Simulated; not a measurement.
Computed order of ionisation of silver. At each step one electron was removed from each of the four highest sub-shells of the ion before, moves of one valence electron (up to charge 6) and the configuration listed by NIST were tried, and the lowest configuration was kept. All-electron calculation, scalar-relativistic Kohn-Sham, LDA (Slater exchange, Perdew-Wang correlation), spin-polarised, spherical densities, finite nucleus; Fermi nuclear charge, rms radius of each element as measured or else 0.836 A^(1/3) + 0.57 fm. Program: a radial shooting solver on a logarithmic mesh with Libxc functionals. Open shells are filled with parallel spins first.

species  lowest configuration found  NIST configuration  margin to the next tried (eV)  IE (eV)  NIST IE (eV)       kind
Ag                    [Kr] 4d10 5s1                same                          3.971    8.256         7.576       exp.
Ag+                       [Kr] 4d10                same                          4.807   22.218        21.484       exp.
Ag2+                       [Kr] 4d9                same                          8.055   35.880          34.8  semi-emp.
Ag3+                       [Kr] 4d8                same                         11.631   50.890            49     theory
Ag4+                       [Kr] 4d7                same                         15.440   67.013            65     theory
Ag5+                       [Kr] 4d6                same                         19.401   84.078            82     theory
Ag6+                       [Kr] 4d5                same                         28.793   107.03           106     theory
Ag7+                       [Kr] 4d4                same                         52.142   126.47           125     theory
Ag8+                       [Kr] 4d3                same                         53.932   146.67           145     theory
Ag9+                       [Kr] 4d2                same                         55.814   167.57           167     theory
Ag10+                      [Kr] 4d1                same                         57.801   189.11           188     theory
Ag11+                          [Kr]                same                         59.920   273.42         271.5  semi-emp.
Ag12+             [Ar] 3d10 4s2 4p5                same                         40.761   297.74           294     theory
Ag13+             [Ar] 3d10 4s2 4p4                same                         41.306   322.13           321     theory

Reference values: NIST Atomic Spectra Database (exp. = measured, semi-emp. = semi-empirical, theory = theoretical value adopted there). Open shells are spherical and high-spin; term and fine-structure splittings are not resolved.

Timing: 15 timed runs behind this needed 0.11 to 2.6 s of wall time each (median 0.13 s), on one thread (processor not recorded).
